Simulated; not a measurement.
The gradient vanishes at this geometry of isopropylamine (point group C1).

```xyz
13

C     -0.5515     1.1770     0.3032
C     -0.0928    -0.0769    -0.4320
C      1.3488    -0.4134    -0.0988
N     -0.9201    -1.2503    -0.1748
H      0.0653     2.0432     0.0466
H     -0.4891     1.0289     1.3863
H     -1.5888     1.4189     0.0561
H     -0.1555     0.1164    -1.5100
H      1.6745    -1.2965    -0.6504
H      1.4543    -0.6236     0.9712
H      2.0143     0.4183    -0.3394
H     -1.8936    -1.0440    -0.3664
H     -0.8657    -1.4979     0.8080
```
Charge 0, spin multiplicity 1.

Problem. Is this stationary point a minimum or a saddle point for PBE0-D3(BJ)/def2-TZVP, restricted? Give the evidence from the Hessian.

Solution. Minimum. Modes (cm⁻¹): 230, 253, 270, 366, 409, 461, 828, 870, 923, 953, 983, 1050 (the lowest ones). The finite-difference Hessian keeps the D3 coordination weights fixed. Another start of this set ends 0.31 kcal/mol lower at this level (same bonds; that end against this one: another conformation, C–C–N–H torsions 60/178/179° against 54/61/63/178°; Cs).
